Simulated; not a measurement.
The input (input.yaml):

```yaml
crystal:
  periodic: [false, false, false]
  atoms:
    - { symbol: O, position_ang: [1.8709, 1.3651, -0.6425] }
    - { symbol: Al, position_ang: [0.9734, 0.1247, 0.3476] }
    - { symbol: Cl, position_ang: [1.9257, -0.6898, 2.1379] }
    - { symbol: Ge, position_ang: [-1.1628, -0.6546, -0.3055] }
    - { symbol: H, position_ang: [1.5317, 2.2605, -0.2729] }
    - { symbol: H, position_ang: [-2.2292, 0.5414, -0.3099] }
    - { symbol: H, position_ang: [-1.1388, -1.2864, -1.7154] }
    - { symbol: H, position_ang: [-0.49194, 0.59419, 0.41044] }
basis:
  gaussian: { orbitals: def2-SVP }
hamiltonian:
  xc: pbe0
relax:
  f_tol: 0.02
  max_steps: 50
output:
  orbitals: {}
```

Run as:

```bash
$ dft run input.yaml --threads 2 --pin off --max-ram 3072MiB --backend cpu --events-out ev --progress --plain --runs-dir out
```

Hardware: 2 threads of Intel(R) Xeon(R) 6975P-C (Granite Rapids) (shared host).

Problem. Roughly how long does this run take, and how much memory?

Solution. 81 s, with a peak of 0.26 GiB, for 38 ionic steps.
